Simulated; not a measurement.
The numbers below are computed, except where a source is named.
Problem. These are the eigenvalues of the occupied orbitals of an atom or ion with whole-number occupations (eV). Level of theory: scalar-relativistic Kohn-Sham, BLYP, spin-polarised, spherical densities, point nucleus (a radial shooting solver on a logarithmic mesh with Libxc functionals).

orbital  eigenvalue
1s        -107140.8
2s        -19784.64
2p        -16607.05
3s        -4938.580
3p        -4049.212
3d        -3240.265
4s        -1231.998
4p        -941.2725
4d        -636.0158
4f        -307.5747
5s        -269.6602
5p        -181.9364
5d         -86.9430
6s         -47.4480
6p         -26.7777
7s          -9.1490

Which element is it, and in what charge state? The configuration may be excited. Open shells, if any, are filled with parallel spins first.

Solution. Z = 89, actinium, charge +1: Ac+ in [Rn] 7s2. The list shows which subshells hold electrons but not how many an open one holds; the 1s level, -3937.4 hartree, gives Z - s = 88.7 by -(Z - s)^2/2, which with screening and relativity narrows Z to a few neighbours, and the depths of the outer levels then fix element, charge and occupations together.

The calculation behind this took 0.38 s of wall time on one thread (processor not recorded).
